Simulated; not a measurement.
The program was given this input:
Input:
```yaml
crystal:
  periodic: [false, false, false]
  atoms:
    - {symbol: Si, position_ang: [-0.00000000, 0.00000000, 0.00000000]}
    - {symbol: H, position_ang: [-0.62465416, 1.32501273, -0.00175115]}
    - {symbol: H, position_ang: [1.45896702, -0.12200863, -0.04882359]}
    - {symbol: H, position_ang: [-0.83431286, -1.20300410, 0.05057475]}
basis:
  gaussian:
    orbitals: 6-31G__.json
hamiltonian:
  xc: hf
total_charge: 1
```
The basis file holds 6-31G** in the JSON format of the Basis Set Exchange.

Question: What does this run give for the total energy, number of basis functions?

Answer: 
```json
{
 "total_energy": "-290.3339 Eh",
 "number_of_basis_functions": "34"
}
```
